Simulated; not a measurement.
```yaml
crystal:
  periodic: [false, false, false]
  atoms:
    - {symbol: Sn, position_ang: [-1.403236, 0.031467, 1.211441]}
    - {symbol: F, position_ang: [-1.516920, -1.116928, 2.736542]}
    - {symbol: F, position_ang: [-2.264355, 1.634414, 1.799347]}
    - {symbol: F, position_ang: [0.536128, 0.489009, 1.026167]}
    - {symbol: Se, position_ang: [-1.470487, -0.777966, -1.121461]}
    - {symbol: Sn, position_ang: [1.034199, -0.113980, -1.159031]}
    - {symbol: F, position_ang: [1.469195, 1.748825, -1.259586]}
    - {symbol: F, position_ang: [1.327720, -0.655927, -2.986924]}
    - {symbol: F, position_ang: [2.287767, -1.238904, -0.246484]}
basis:
  gaussian: {orbitals: def2-TZVPD}
total_charge: -1
magnetization: {spin_polarized: true, initial_magnetization: 1}
hamiltonian: {xc: pbe0, dispersion: d4}
scf: {omitted_lower_state_checks: [starts]}
output: {orbitals: {seedname: orbitals}}
```

```sh
$ dft run in.yaml --threads 4 --pin off --events-out ev --progress --plain --max-ram 4787MiB
```

Q: Does this run fit into the memory that it is given?

A: No. It has 409 basis functions, and the program plans for 7 GiB where 5 GiB are given.

Time and hardware: the PBE0-D4/def2-TZVPD single point behind this (9 atoms in its input) lasted 8.5 s of wall time on 4 threads of AMD EPYC 7R43. The host was shared, and the program was a development build.
